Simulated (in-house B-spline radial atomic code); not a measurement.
Fr⁴⁺. Computed with a B-spline radial atomic code. Model: all-electron spherical atom, spin shells full or empty, radial basis limit, no spin-orbit coupling, Breit or QED, empty-state partial waves extrapolated as (l+1/2)^-4, RPA, G0W0 and static COHSEX of the highest shell as one setting changes (uncorrelated shells keep exact exchange).

Without the two-electron picture change, core correlation of heavy ions comes too large.

Given: element Fr; charge 4; filled core Xe; hamiltonian one-electron scalar X2C; mean-field start PBE; highest l of empty states 9; nuclear rms radius 5.6951 fm; highest mean-field shell 6p up.

Shell: 4f 7 7, 5d 5 5, 6s 1 1, 6p 3 0 (electrons up and down).

```json
{"lowest nl shells left uncorrelated": "0", "RPA correlation energy (hartree)": "-7.5519", "G0W0 level (eV)": "-54.5", "G0W0 minus most complete (meV)": "0", "COHSEX level (eV)": "-56.556", "linearised minus solved G0W0 (meV)": "-20.1"}
{"lowest nl shells left uncorrelated": "1", "RPA correlation energy (hartree)": "-7.286", "G0W0 level (eV)": "-54.5", "G0W0 minus most complete (meV)": "0.2", "COHSEX level (eV)": "-56.556", "linearised minus solved G0W0 (meV)": "-20.1"}
{"lowest nl shells left uncorrelated": "2", "RPA correlation energy (hartree)": "-7.0653", "G0W0 level (eV)": "-54.5", "G0W0 minus most complete (meV)": "0.3", "COHSEX level (eV)": "-56.556", "linearised minus solved G0W0 (meV)": "-20.1"}
{"lowest nl shells left uncorrelated": "3", "RPA correlation energy (hartree)": "-6.4285", "G0W0 level (eV)": "-54.5", "G0W0 minus most complete (meV)": "0.9", "COHSEX level (eV)": "-56.555", "linearised minus solved G0W0 (meV)": "-20.1"}
{"lowest nl shells left uncorrelated": "4", "RPA correlation energy (hartree)": "-6.2253", "G0W0 level (eV)": "-54.5", "G0W0 minus most complete (meV)": "0.6", "COHSEX level (eV)": "-56.556", "linearised minus solved G0W0 (meV)": "-20.1"}
{"lowest nl shells left uncorrelated": "5", "RPA correlation energy (hartree)": "-5.593", "G0W0 level (eV)": "-54.503", "G0W0 minus most complete (meV)": "-2.6", "COHSEX level (eV)": "-56.563", "linearised minus solved G0W0 (meV)": "-20.1"}
{"lowest nl shells left uncorrelated": "6", "RPA correlation energy (hartree)": "?", "G0W0 level (eV)": "?", "G0W0 minus most complete (meV)": "?", "COHSEX level (eV)": "?", "linearised minus solved G0W0 (meV)": "?"}
{"lowest nl shells left uncorrelated": "7", "RPA correlation energy (hartree)": "-4.3458", "G0W0 level (eV)": "-54.5", "G0W0 minus most complete (meV)": "0.4", "COHSEX level (eV)": "-56.554", "linearised minus solved G0W0 (meV)": "-20.1"}
{"lowest nl shells left uncorrelated": "8", "RPA correlation energy (hartree)": "-3.7749", "G0W0 level (eV)": "-54.523", "G0W0 minus most complete (meV)": "-22.8", "COHSEX level (eV)": "-56.606", "linearised minus solved G0W0 (meV)": "-20.3"}
{"lowest nl shells left uncorrelated": "9", "RPA correlation energy (hartree)": "-2.7965", "G0W0 level (eV)": "-54.502", "G0W0 minus most complete (meV)": "-1.8", "COHSEX level (eV)": "-56.569", "linearised minus solved G0W0 (meV)": "-20.1"}
{"lowest nl shells left uncorrelated": "10", "RPA correlation energy (hartree)": "-1.3951", "G0W0 level (eV)": "-54.419", "G0W0 minus most complete (meV)": "81.5", "COHSEX level (eV)": "-56.412", "linearised minus solved G0W0 (meV)": "-19.4"}
{"lowest nl shells left uncorrelated": "11", "RPA correlation energy (hartree)": "-1.2618", "G0W0 level (eV)": "-54.421", "G0W0 minus most complete (meV)": "79.4", "COHSEX level (eV)": "-56.419", "linearised minus solved G0W0 (meV)": "-19.4"}
{"lowest nl shells left uncorrelated": "12", "RPA correlation energy (hartree)": "-0.85405", "G0W0 level (eV)": "-54.414", "G0W0 minus most complete (meV)": "86.9", "COHSEX level (eV)": "-56.404", "linearised minus solved G0W0 (meV)": "-19.7"}
{"lowest nl shells left uncorrelated": "13", "RPA correlation energy (hartree)": "?", "G0W0 level (eV)": "?", "G0W0 minus most complete (meV)": "?", "COHSEX level (eV)": "?", "linearised minus solved G0W0 (meV)": "?"}
{"lowest nl shells left uncorrelated": "14", "RPA correlation energy (hartree)": "-0.060238", "G0W0 level (eV)": "-54.151", "G0W0 minus most complete (meV)": "349.8", "COHSEX level (eV)": "-55.523", "linearised minus solved G0W0 (meV)": "-16.7"}
```

Question: What follows for lowest nl shells left uncorrelated = 13?

Answer: RPA correlation energy -0.15506 hartree; G0W0 level -54.06 eV; G0W0 minus most complete 440.2 meV; COHSEX level -55.739 eV; linearised minus solved G0W0 -18.5 meV.

Question: What follows for lowest nl shells left uncorrelated = 6?

Answer: RPA correlation energy -4.5345 hartree; G0W0 level -54.496 eV; G0W0 minus most complete 4 meV; COHSEX level -56.548 eV; linearised minus solved G0W0 -20.1 meV.

Timing: 15 timed runs behind this took 0.9 to 6.5 s of wall time each (median 3.5 s), on one thread of Intel Xeon 6975P-C (Granite Rapids). The hosts were shared with other jobs.
